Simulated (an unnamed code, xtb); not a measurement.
One start relaxed at several levels (xtb for GFN2-xTB, else the unnamed code in def2-TZVP; the unnamed code runs restricted): Al2(mu-H)2(OH)4 (intended: bonds 1 Al–Al, 2 Al–H, 4 Al–O, 4 H–O), all coordinates scaled by 0.88. That list draws each hydride on one Al only, and "same" and "formed" in the table refer to it. The doubly bridged structure of the name has 4 Al–H bonds: PBE0-D3(BJ) reaches it, while GFN2-xTB ends with each hydride bonded to one Al.

```xyz
12

Al     0.0127     0.7927    -0.7897
Al    -0.0085    -0.7890     0.7998
H     -1.0206     0.1598     0.3558
O      0.2906     2.1325    -0.3420
H      0.4403     2.8866    -0.0251
O     -0.5081     0.3810    -2.0679
H     -0.7707     0.0399    -2.7775
H      1.0311    -0.1372    -0.3264
O      0.5407    -0.4184     2.0777
H      0.8538    -0.0944     2.7761
O     -0.3231    -2.1144     0.3323
H     -0.5383    -2.8391    -0.0134
```
Charge 0, spin multiplicity 1.

Bonds are judged by distance (1.2 times the sum of covalent radii, 1.32 for bridging hydrogen, 1.5 where pieces are held stiffly; atoms across a flat four-ring of two O, N, S or halogen bridges, and doubly bridged s-block atoms, are not joined).

```json
[
 {"level": "GFN2-xTB", "first stationary point": "minimum", "lowering from it (kcal/mol)": "0.0", "final structure": "same bonds", "point group": "C2h", "Al–Al bonds (Å)": "2.630", "Al–O bonds (Å)": "1.638", "Al–H bonds (Å)": "1.560", "lowest mode (cm⁻¹)": "34", "rough cost (core-s, shared machine)": "-"},
 {"level": "PBE0-D3(BJ)", "first stationary point": "minimum", "lowering from it (kcal/mol)": "0.0", "final structure": "formed Al–H, Al–H (bonds: 1 Al–Al, 4 Al–H, 4 Al–O, 4 H–O)", "point group": "D2", "Al–Al bonds (Å)": "2.570", "Al–O bonds (Å)": "1.687", "Al–H bonds (Å)": "1.740 to 1.741", "lowest mode (cm⁻¹)": "43", "rough cost (core-s, shared machine)": "900"}
]
```

PBE0-D3(BJ): Another start of this set ends 2.28 kcal/mol lower at this level (also doubly bridged, 4 Al–H; that end against this one: another conformation, H–O–Al–O torsions 15/176° against 143/145°; Ci).
